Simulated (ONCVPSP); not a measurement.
Before and after: ONCV potential for francium (Fr)

ONCVPSP 4.0.1 input, shortened (lines: element, Z, core and valence counts, functional; n l f; lmax; l rc ep ncon nbas qcut; lloc lpopt rc5 dvloc0; l nproj debl; icmod fcfact rcfact), PBEsol, scalar-relativistic:

```
  Fr 87.00   14    2  -116133      upf
    1    0    2.00
    2    0    2.00
    2    1    6.00
    3    0    2.00
    3    1    6.00
    3    2   10.00
    4    0    2.00
    4    1    6.00
    4    2   10.00
    4    3   14.00
    5    0    2.00
    5    1    6.00
    5    2   10.00
    6    0    2.00
    6    1    6.00
    7    0    1.00
    2
    0    4.00    0.00    4    8    1.40
    1    2.10    0.00    4    7    3.60
    2    4.30    0.12    4    7    2.40
    4    5    1.30   -1.00
    0    1    0.40
    1    2    2.50
    2    2    3.10
    3    4.00    1.00
```

In the d channel the program set the typed energies aside and used 0.050, 3.150 Ha.

All-electron outer shells of the reference configuration (PBEsol, scalar-relativistic, ld1.x):

```json
{"shell": "6p", "level (eV)": "-12.24", "outermost node (bohr)": "1.01", "outermost maximum (bohr)": "1.93"}
{"shell": "7s", "level (eV)": "-2.17", "outermost node (bohr)": "2.12", "outermost maximum (bohr)": "4.58"}
```

Change: p: qcut 4.3.

Cutoffs: the cutoffs (Ha) at which the residual kinetic energy of the hardest occupied pseudo-wave falls to 1 and 0.1 mHa per electron; they do not see the model core or the augmentation charge, which bear on the density cutoff. Errors are all-electron minus pseudo energies relative to the spin-unpolarised reference configuration.

Predict the effect on cutoff, ghosts and configuration errors.

The potential gets softer (18 Ha and 31 Ha → 9.1 Ha and 26 Ha); both files keep a bound ghost (d, s); the lowest positive-energy flag moves from p at 9.3 eV to p at 1.3 eV; the errors of the 3 common tests hardly move; the range in which the p phases agree widens (upper end 0.3 → 4.0).

```csv
quantity,base,changed
"cutoff, loose",18 Ha,9.1 Ha
"cutoff, tight",31 Ha,26 Ha
loose cutoff by channel,"s 0.9 Ha, p 18 Ha","s 0.9 Ha, p 9.1 Ha"
bound ghosts,"s, d","s, d"
GHOST(+) flags under 300 eV,"p at 9.3 eV, d at 86.2 eV","p at 1.3 eV, d at 86.2 eV"
tests with a reliable result,3 of 4,3 of 4
"error for 6p6 7s0, meV [ΔE 3.97 eV]",+4.7,+4.7
"error for 6p6 7s0.5, meV [ΔE 1.52 eV]",+1.1,+1.1
"error for 6p5 7s1, meV [ΔE 16.32 eV]",-28,-26
s: phases at 4.05 bohr within 0.05 rad from the reference energy up to (Ha; the scan ends near 5),0.3,0.3
p: phases at 2.14 bohr within 0.05 rad from the reference energy up to (Ha; the scan ends near 5),0.3,4.0
d: phases at 4.35 bohr within 0.05 rad from the reference energy up to (Ha; the scan ends near 5),0.2,0.2
"rms error of d²Exc/dni dnj with the model core, mHa",2.52,2.58
```

 A true bound ghost makes a file unfit for plane-wave use even where its test errors are small: the radial tests pick states by their node count and pass the ghost by.

Time and hardware: of two timed runs behind this, the shorter took 4.5 s of wall time and the longer 4.7 s, on one thread (processor not recorded).
